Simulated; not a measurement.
Reactions of CH₉BSi₂ (`C[SiH2]B[SiH3]`).

Program: an electronic-structure code. Geometries: PBE0-D4/def2-TZVP. ΔE: electronic, gas phase. CCSD(T)/CBS is the MP2 limit (def2-TZVPP, def2-QZVPP) plus CCSD(T) − MP2 in def2-TZVPP, frozen cores. This one scheme is used for every species. DFT in def2-TZVPP. For Ge outer-core shells are correlated without core-valence functions, which leaves a few kJ/mol of doubt a bond. Scalar relativity is left out up to krypton. Each species was taken in one conformer, which may not be the lowest.

```
                                                                        reaction  CCSD(T)/CBS(def2) (eV)
                                     `C[SiH2]B[SiH3]` + NH₃ → `C[SiH2]BN` + SiH₄                       ?
                     `C[SiH2]B[SiH3]` + `N[SiH3]` → `[SiH3]BN[SiH3]` + `C[SiH3]`                       ?
       `C[SiH2]B[SiH3]` + `C[B]1[O][AlH]1` → `C[SiH2][B]1[O][AlH]1` + `CB[SiH3]`                    0.02
                  `C[SiH2]B[SiH3]` + `[NH2][AlH2]` → `C[SiH2]B[NH][AlH2]` + SiH₄                   -1.36
`C[SiH2]B[SiH3]` + `[F][GeH]([F])[Cl]` → `[F][Ge]([F])([SiH3])[Cl]` + `B[SiH2]C`                       ?
                 `C[SiH2]B[SiH3]` + `CN[SiH3]` → `CN([SiH3])B[SiH3]` + `C[SiH3]`                   -1.69
               `C[SiH2]B[SiH3]` + `CN[SiH2]O` → `CN([SiH3])[SiH2]O` + `B[SiH2]C`                   -0.62
                                     `C[SiH2]B[SiH3]` + H₂S → `C[SiH2]BS` + SiH₄                   -1.26
         `C[SiH2]B[SiH3]` + `O[Si]1(Cl)CO1` → `[SiH3]O[Si]1(Cl)CO1` + `B[SiH2]C`                   -1.14
                       `C[SiH2]B[SiH3]` + `CB(N)O` → `COB(C)N` + `[SiH3]B[SiH3]`                    1.00
```

(1) Fill in the missing values. (Best estimate.)

Largest T1 diagnostic: 0.016, for `C[SiH2][B]1[O][AlH]1`.

Answers

(1) Computed: `C[SiH2]B[SiH3]` + NH₃ → `C[SiH2]BN` + SiH₄: -1.63 eV; `C[SiH2]B[SiH3]` + `N[SiH3]` → `[SiH3]BN[SiH3]` + `C[SiH3]`: -1.60 eV; `C[SiH2]B[SiH3]` + `[F][GeH]([F])[Cl]` → `[F][Ge]([F])([SiH3])[Cl]` + `B[SiH2]C`: -0.35 eV.

Wall-clock times of runs on species here (3 to 15 atoms): PBE0-D4/def2-TZVPP single point (26 runs), 0.25 to 12 s each on 2 to 4 threads, plus one NVIDIA H100 GPU for one of the runs; PBE0-D4/def2-TZVP vibrational analysis (18 runs), 2.9 s to 3.2 min each on 2 to 4 threads. They ran on various AMD EPYC, Arm Neoverse and Intel Xeon processors (where recorded). Some hosts and some GPUs were shared with other jobs. The program was a development build.
